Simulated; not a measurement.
Consider the formal exchange of groups at the Si–N bond: `NC[SiH](N)N` + CH₄ → `C[SiH](N)CN` + NH₃.

Program: an electronic-structure code. Geometries: PBE0-D4/def2-TZVP. ΔE: electronic, gas phase. CCSD(T)/CBS is the MP2 limit (def2-TZVPP, def2-QZVPP) plus CCSD(T) − MP2 in def2-TZVPP, frozen cores. This one scheme is used for every species. DFT in def2-TZVPP. One conformer a species, not always the lowest.

| level | ΔE (kJ/mol) | difference from CCSD(T)/CBS |
| --- | --- | --- |
| ωB97M-V | 59.5 | -0.4 |
| B2PLYP | 63.4 | 3.5 |
| r2SCAN | 62.4 | 2.5 |
| PBE0 | 57.3 | -2.6 |
| HF/def2-TZVPP | 68.3 | 8.4 |
| MP2/def2-TZVPP | 60.3 | 0.4 |
| CCSD/def2-TZVPP | 60.1 | 0.2 |
| CCSD(T)/def2-TZVPP | 59.4 | -0.5 |
| SCS-MP2/def2-QZVPP | 62.7 | 2.8 |
| CCSD/CBS(def2) | 60.6 | 0.7 |
| CCSD(T)/CBS | 59.9 | 0 |

Largest T1 diagnostic among the species: 0.010.

In def2-TZVPP, CCSD(T) changes the Hartree–Fock value by −8.9 kJ/mol (the triples alone add −0.7 kJ/mol) and MP2 changes it by −7.9 kJ/mol.

CCSD(T)/CBS has its own doubt, a few kJ/mol and more with outer-core shells, so smaller differences from it don't rank the levels.

Wall times of runs on species here (4 to 15 atoms): B97M-V/def2-TZVPP single point (3 runs), 1 to 11 s each; CCSD(T)/def2-TZVPP single point (4 runs), 0.55 s to 16 min each. They ran on 2 to 4 threads of AMD EPYC 7R13 or Arm Neoverse V1 (where recorded). Some hosts were shared, so the times are rough. The program was a development build.
